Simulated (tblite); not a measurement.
Problem. Write Cartesian coordinates for `C#C[C@@H](C)[Si@@H](CCl)[SiH2]P` as optimised with GFN2-xTB.

Solution. 
```xyz
21
C5H12ClPSi2 angstrom
C     -2.747    2.204    0.355
C     -2.275    1.105    0.415
C     -1.694   -0.217    0.454
C     -1.883   -0.916   -0.894
Si     0.157   -0.065    0.961
C      0.862   -1.837    1.225
Cl     1.382   -2.491   -0.358
Si     1.461    0.956   -0.676
P      3.605    0.450   -0.245
H     -3.177    3.160    0.309
H     -2.227   -0.788    1.223
H     -1.451   -1.913   -0.870
H     -2.942   -1.003   -1.131
H     -1.404   -0.350   -1.690
H      0.158    0.538    2.312
H      1.749   -1.821    1.853
H      0.156   -2.551    1.643
H      1.246    2.412   -0.708
H      1.240    0.486   -2.049
H      4.134    1.525   -0.933
H      3.642    1.135    0.958
```

Any rigid rotation of these coordinates is as good. Atoms count from 1 in this order. Of the pairs four or more bonds apart, Cl7···H12 is among the closest relative to their van der Waals radii: 2.94 Å, 100 % of the sum of Bondi's values. Si5 (SiH silicon) is distorted tetrahedral (angles from 104.5° to 117.6°). The C–C distances run from 1.197 Å (C1≡C2, drawn triple) to 1.531 Å (C3–C4, drawn single), a spread of 0.334 Å. P9 (three-coordinate phosphorus) is pyramidal (angles 95.4°, 94.6° and 92.2°, sum 282.2°, 0.84 Å off the plane of its three neighbours).

Bonds between heavy atoms (Å): C1≡C2 1.197, C2–C3 1.445, C3–C4 1.531, C3–Si5 1.925, Si5–C6 1.926, C6–Cl7 1.789, Si5–Si8 2.329, Si8–P9 2.245.

The geometry is computed with GFN2-xTB (gas phase).

Point group: C1 (no symmetry element, even within 0.4 Å). Its lowest GFN2-xTB frequency is 8 cm⁻¹, too small to tell a flat minimum from a shallow saddle. One conformer, not necessarily the lowest (C2–C3–Si5–C6 173°, C3–Si5–C6–Cl7 85°, C3–Si5–Si8–P9 -162°, Si5–Si8–P9–H -158° and -65°). 3 starts were optimised and ended at 0.00, 0.46 and 1.06 kcal/mol (GFN2-xTB); the lowest of these is shown.

Wall-clock times with 21 atoms in the input: GFN2-xTB harmonic vibrations run, 1.5 s; GFN2-xTB geometry optimisation, 3.6 s. They ran on one thread of Arm Neoverse V1. This isn't a like-for-like benchmark. The hosts were shared with other jobs, which can slow a run.
